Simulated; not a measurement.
Question: All-electron atom: the fermium ion Fm+ in [Rn] 5f12 7s1. All-electron calculation, Dirac Kohn-Sham, PBE, spin-unpolarised, spherical densities, finite nucleus; open shells are shared between the two j in proportion to 2j + 1; Fermi nuclear charge, rms radius 5.89 fm (estimated from 0.836 A^(1/3) + 0.57 fm). Program: a radial shooting solver on a logarithmic mesh with Libxc functionals. Some entries of the table are withheld. Estimate them.

orbital,occ.,eigenvalue (Ry),<r> (bohr),r(max) (bohr)
1s1/2,2,-10447.36,0.01201,0.006922
2s1/2,2,-2016.238,0.04948,0.04254
2p1/2,2,-1953.035,(1),0.02952
2p3/2,4,-1523.349,(2),0.03955
3s1/2,2,-522.3872,0.1294,0.1207
3p1/2,2,-492.7664,0.1208,0.1110
3p3/2,4,-391.6196,0.1412,0.1307
3d3/2,4,(3),(4),0.09983
3d5/2,6,(5),(6),0.1049
4s1/2,2,-139.5510,0.2792,0.2676
4p1/2,2,-125.7076,0.2760,(7)
4p3/2,4,-98.25159,0.3147,(8)
4d3/2,4,-76.36949,0.3084,0.2864
4d5/2,6,-71.49430,0.3195,0.2967
4f5/2,6,-42.65945,0.3022,0.2476
4f7/2,8,-41.30544,0.3075,0.2520
5s1/2,2,-32.34716,0.5676,0.5444
5p1/2,2,-26.61560,0.5843,0.5551
5p3/2,4,-19.51048,0.6658,0.6292
5d3/2,4,-11.11328,0.7281,0.6659
5d5/2,6,-10.06283,0.7561,0.6890
6s1/2,2,-4.87044,1.256,1.143
6p1/2,2,-3.17207,1.402,1.239
6p3/2,4,-2.09727,1.689,1.461
5f5/2,5.14286,(9),1.098,0.8176
5f7/2,6.85714,(10),1.144,0.8354
7s1/2,1,-0.70279,3.502,3.028

Answer: 
(1) 2p1/2 <r> (bohr): 0.03950
(2) 2p3/2 <r> (bohr): 0.05089
(3) 3d3/2 eigenvalue (Ry): -344.9132
(4) 3d3/2 <r> (bohr): 0.1211
(5) 3d5/2 eigenvalue (Ry): -325.4767
(6) 3d5/2 <r> (bohr): 0.1270
(7) 4p1/2 r(max) (bohr): 0.2626
(8) 4p3/2 r(max) (bohr): 0.2998
(9) 5f5/2 eigenvalue (Ry): -0.93735
(10) 5f7/2 eigenvalue (Ry): -0.79323

The calculation behind this took 0.26 s of wall time on one thread (processor not recorded).
